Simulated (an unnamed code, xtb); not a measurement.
One start relaxed at several levels (xtb for GFN2-xTB, else the unnamed code in def2-TZVPD; correlated levels with the program's default frozen cores; the unnamed code runs restricted): [BHN]− (intended: bonds B1–N2, B1–H3), every atom displaced at random, sigma 0.10 A.

```xyz
3

B      0.1434     0.0147    -0.0165
N     -0.0857     0.9353    -0.7824
H     -0.0577    -0.9501     0.7988
```
Charge -1, spin multiplicity 1.

Bonds are judged by distance (1.2 times the sum of covalent radii, 1.32 for bridging hydrogen, 1.5 where pieces are held stiffly; atoms across a flat four-ring of two O, N, S or halogen bridges, and doubly bridged s-block atoms, are not joined).

| level | first stationary point | lowering from it (kcal/mol) | final structure | point group | B–N bonds (Å) | B–H bonds (Å) | lowest mode (cm⁻¹) | rough cost (core-s, shared machine) |
|---|---|---|---|---|---|---|---|---|
| GFN2-xTB | minimum | 0.0 | same bonds | C∞v | 1.255 | 1.224 | 641 | - |
| HF | minimum | 0.0 | same bonds | C∞v | 1.243 | 1.183 | 756 | 10 |
| r2SCAN0 | minimum | 0.0 | same bonds | C∞v | 1.257 | 1.185 | 681 | 30 |
| MP2 | minimum | 0.0 | same bonds | C∞v | 1.286 | 1.188 | 624 | 40 |
| CCSD(T) | minimum | 0.0 | same bonds | C∞v | [?] | [?] | [?] | 300 |

Question: Estimate the withheld CCSD(T) entries.

Answer: 
- CCSD(T), B–N bonds (Å): 1.279
- CCSD(T), B–H bonds (Å): 1.192
- CCSD(T), lowest mode (cm⁻¹): 620
